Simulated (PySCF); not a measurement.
## The electron affinity along the 6p block

Calculated with PySCF 2.14 from differences of total energies of unrestricted determinants, without spin-orbit coupling. Values in eV. The last column holds reference values (measured affinities from photodetachment; the arrow runs from anion to atom). Unmarked ones compare directly (S terms, centres of terms, or small fine structure); those marked * lie between the lowest fine-structure levels and include a spin-orbit shift.

```tsv
element	configurations	MP2 (valence)	SCS-MP2 (valence)	MP2 (valence and next inner shell)	CCSD (valence and next inner shell)	LDA	r2SCAN	reference
Tl (x2c-TZVPPall with one added diffuse shell each of s, p, d, f type, spin-free X2C)	[Xe] 4f14 5d10 6s2 6p2 → [Xe] 4f14 5d10 6s2 6p1	0.242	0.154	0.291	0.265	0.590	0.471	0.320 *
Pb (x2c-TZVPPall with one added diffuse shell each of s, p, d, f type, spin-free X2C)	[Xe] 4f14 5d10 6s2 6p3 → [Xe] 4f14 5d10 6s2 6p2	1.228	1.093	1.314	1.241	1.490	1.422	0.357 *
Bi (x2c-TZVPPall with one added diffuse shell each of s, p, d, f type, spin-free X2C)	[Xe] 4f14 5d10 6s2 6p4 → [Xe] 4f14 5d10 6s2 6p3	0.505	0.557	0.563	0.605	1.148	0.810	0.942 *
Po (x2c-TZVPPall with one added diffuse shell each of s, p, d, f type, spin-free X2C)	[Xe] 4f14 5d10 6s2 6p5 → [Xe] 4f14 5d10 6s2 6p4	1.697	1.697	1.792	1.724	2.238	1.897	n/a
At (x2c-TZVPPall with one added diffuse shell each of s, p, d, f type, spin-free X2C)	[Rn] → [Xe] 4f14 5d10 6s2 6p5	2.968	2.910	3.092	2.911	3.361	3.078	2.416 *
```

The highest occupied level of the anion is positive for Tl⁻ at LDA, r2SCAN; Pb⁻ at LDA, r2SCAN; Bi⁻ at LDA, r2SCAN; Po⁻ at LDA, r2SCAN, so there the basis helps to hold the electron.

For Tl, Pb, Bi, Po a determinant mixes LS terms or the coupling is close to jj, so these rows are model values.

"Valence" correlates the outer s and p shells and, in groups 3 to 12 and the f block, the outer d or f shell, open or full, or the next shell where the ion has no valence electron left; the wider scheme adds the next inner shell.
